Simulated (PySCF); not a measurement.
Geometry (Å), atoms numbered from 1 in this order:
```xyz
7

Au   -0.0719    0.0174    0.8609
C    -0.2386    0.0921    2.8872
O    -0.3299    0.1419    4.0108
Si    0.1251   -0.0516   -1.5176
H     1.5034    0.3183   -1.9802
H    -0.8231    0.8971   -2.1895
H    -0.1649   -1.4152   -2.0716
```

Geometry: PBE0-D3(BJ)/def2-SVP; GIAO shifts from PySCF, gas phase, scalar relativity only through the core potential, averaged over equivalent atoms.

At B3LYP/pcSseg-1 (def2-TZVP on Au) (113 basis functions, 5.8 s wall time on 1 thread of an Arm Neoverse V2, shared host):
| atoms | δ (ppm) |
| --- | --- |
| C2 | 160.3 |
| O3 | 355.4 |
| Si4 | -111.6 |
| H5/H6/H7 | 3.16 |

Scale: 13C (179.24 ppm), 29Si (337.86 ppm), 1H (31.38 ppm) vs TMS; H2O for 17O (334.04 ppm) (reference shieldings calculated alike).

**Question.** Estimate the result of repeating the calculation with PBE0/pcSseg-1 (def2-TZVP on Au).

**Answer.** 
```
   atoms  δ at PBE0/pcSseg-1 (def2-TZVP on Au)  change
      C2                                 163.1    +2.8
      O3                                 356.7    +1.3
     Si4                                -112.9    -1.3
H5/H6/H7                                  3.20   +0.04
```

References, each an isolated molecule treated in the same way: 13C (σ = 184.41 ppm) and 29Si (σ = 351.99 ppm) and 1H (σ = 31.27 ppm) vs TMS; 17O (σ = 334.56 ppm) vs H2O.

The largest change is at C2 (carbon bonded to Au, O). Cost: 113 basis functions, 5.7 s wall time on 1 thread of an Arm Neoverse V2, shared host.

Au is described by an effective core potential, so it has no shielding of its own here; spin–orbit effects on the atoms bonded to it, which can be large, are absent, and the values of these neighbours are rough. Unscaled 17O shifts of doubly bonded oxygen tend to come out too high, by tens of ppm or more. Experimental scales use liquid or dissolved standards, which lie at an offset from isolated H2O (liquid H2O: subtract about 36 ppm).
